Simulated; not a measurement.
Results of a calculation; reference values are marked as such.
Species: Es4+. Configuration: [Rn] 5f8 6d1 (not the ground configuration). Code: a radial shooting solver on a logarithmic mesh with Libxc functionals. Model: Dirac Kohn-Sham, RPBE, spin-unpolarised, spherical densities, finite nucleus; open shells fill j = l - 1/2 first; Fermi nuclear charge, rms radius 5.85 fm (estimated from 0.836 A^(1/3) + 0.57 fm).

X-ray form factor f0, the Fourier transform of the density (f0(0) = 95):

| sin(theta)/lambda (1/angstrom) | f0 (electrons) |
|---|---|
| 0.05 | 94.145 |
| 0.1 | 91.728 |
| 0.15 | 88.127 |
| 0.2 | 83.817 |
| 0.25 | 79.238 |
| 0.3 | 74.716 |
| 0.4 | 66.527 |
| 0.5 | 59.751 |
| 0.6 | 54.170 |
| 0.8 | 45.420 |
| 1 | 38.825 |
| 1.25 | 32.527 |
| 1.5 | 27.512 |
| 2 | 20.043 |

Timing: the run behind this needed 0.31 s of wall time on one thread (processor not recorded).
